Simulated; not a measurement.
Md XX, 82 electrons, occupied as [Hg] 5f2.

Calculated with a radial shooting solver on a logarithmic mesh with Libxc functionals: Dirac Kohn-Sham, PBE, spin-unpolarised, spherical densities, finite nucleus; open shells fill j = l - 1/2 first; Fermi nuclear charge, rms radius 5.89 fm (estimated from 0.836 A^(1/3) + 0.57 fm).

Energy parts (eV):
part                       energy
total                  -971325.46
kinetic                1260216.83
electron-nucleus      -2538046.18
Hartree                 321592.82
exchange-correlation    -15088.93

Orbitals (lengths in bohr, moments of r in powers of bohr; <r^-3> diverges for s and p1/2):
\begin{tabular}{lrrr}
orbital & occ. & eigenvalue (eV) & <r^-3> \\ \hline
1s1/2 & 2 & -146189.7 & - \\
2s1/2 & 2 & -28666.97 & - \\
2p1/2 & 2 & -27793.40 & - \\
2p3/2 & 4 & -21635.65 & 49880 \\
3s1/2 & 2 & -7760.803 & - \\
3p1/2 & 2 & -7350.551 & - \\
3p3/2 & 4 & -5897.002 & 12910 \\
3d3/2 & 4 & -5251.512 & 2318 \\
3d5/2 & 6 & -4974.497 & 1679 \\
4s1/2 & 2 & -2385.517 & - \\
4p1/2 & 2 & -2193.184 & - \\
4p3/2 & 4 & -1795.165 & 3603 \\
4d3/2 & 4 & -1491.828 & 620.9 \\
4d5/2 & 6 & -1421.403 & 436.1 \\
4f5/2 & 6 & -1022.617 & 114.1 \\
4f7/2 & 8 & -1002.820 & 105.4 \\
5s1/2 & 2 & -859.8396 & - \\
5p1/2 & 2 & -778.4461 & - \\
5p3/2 & 4 & -668.7268 & 1004 \\
5d3/2 & 4 & -546.4177 & 157.4 \\
5d5/2 & 6 & -528.7847 & 110.3 \\
6s1/2 & 2 & -407.1687 & - \\
5f5/2 & 2 & -383.4233 & 23.16 \\
5f7/2 & 0 & -379.4710 & 21.42 \\
\end{tabular}

The highest occupied level is 5f5/2 at -383.42 eV. For comparison, the ionisation energy in NIST's Atomic Spectra Database is 412 eV (theoretical). In exact Kohn-Sham theory the highest level is minus the ionisation energy, but local and semilocal functionals leave it too shallow, through self-interaction and a potential that decays too fast; potentials with the right tail come closer.

Beside tabulated values, note that spin-unpolarised runs miss the spin-polarisation part of the exchange energy of open shells.

Time and hardware: the calculation behind this took 0.16 s of wall time on one thread (processor not recorded).
